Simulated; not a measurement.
Question: All-electron atom: Ds in [Hg] 5f14 6p5.5 6d9 7s1 7p0.5 (fractional occupations, a model configuration). Calculated with a radial shooting solver on a logarithmic mesh with Libxc functionals: Dirac Kohn-Sham, PBEsol, spin-unpolarised, spherical densities, finite nucleus; open shells fill j = l - 1/2 first; Fermi nuclear charge, rms radius 6.05 fm (estimated from 0.836 A^(1/3) + 0.57 fm). Some entries of the table are withheld. Estimate them.

orbital  occ.  eigenvalue (hartree)  <r> (bohr)  r(max) (bohr)
1s1/2       2             -6693.462     0.01017       0.005547
2s1/2       2             -1347.623     0.04173        0.03589
2p1/2       2             -1312.552     0.03253        0.02368
2p3/2       4             -953.1707     0.04556        0.03534
3s1/2       2             -358.9435      0.1103         0.1031
3p1/2       2             -341.7046      0.1021        0.09385
3p3/2       4             -255.2084      0.1253         0.1165
3d3/2       4             -227.9613      0.1069        0.08816
3d5/2       6             -212.8289      0.1133        0.09375
4s1/2       2             -101.2104      0.2369         0.2283
4p1/2       2             -92.80034      0.2324         0.2225
4p3/2       4             -68.34833      0.2751         0.2641
4d3/2       4             -55.18137      0.2667         0.2501
4d5/2       6             -51.15303      0.2782         0.2609
4f5/2       6             -33.84605      0.2577         0.2138
4f7/2       8             -32.67023      0.2631         0.2184
5s1/2       2             -25.59405      0.4706         0.4560
5p1/2       2                   (1)      0.4789         0.4606
5p3/2       4                   (2)      0.5640         0.5397
5d3/2       4              -9.53760      0.5996         0.5597
5d5/2       6              -8.55074      0.6257         0.5825
6s1/2       2              -4.38272      0.9771         0.9138
6p1/2       2                   (3)       1.050         0.9634
5f5/2       6              -2.20999         (4)         0.6349
5f7/2       8              -2.01264         (5)         0.6479
6p3/2     3.5                   (6)       1.293          1.162
7s1/2       1              -0.32433       2.598          2.201
6d3/2       4                   (7)       1.796          1.432
6d5/2       5                   (8)       1.967          1.527
7p1/2     0.5              -0.10284       3.483          2.712
7p3/2       0              -0.03146       5.294          3.840

Answer: 
(1) 5p1/2 eigenvalue (hartree): -21.87238
(2) 5p3/2 eigenvalue (hartree): -14.97565
(3) 6p1/2 eigenvalue (hartree): -3.08615
(4) 5f5/2 <r> (bohr): 0.7441
(5) 5f7/2 <r> (bohr): 0.7626
(6) 6p3/2 eigenvalue (hartree): -1.73286
(7) 6d3/2 eigenvalue (hartree): -0.31816
(8) 6d5/2 eigenvalue (hartree): -0.22453

The calculation behind this took 0.33 s on one thread (processor not recorded).
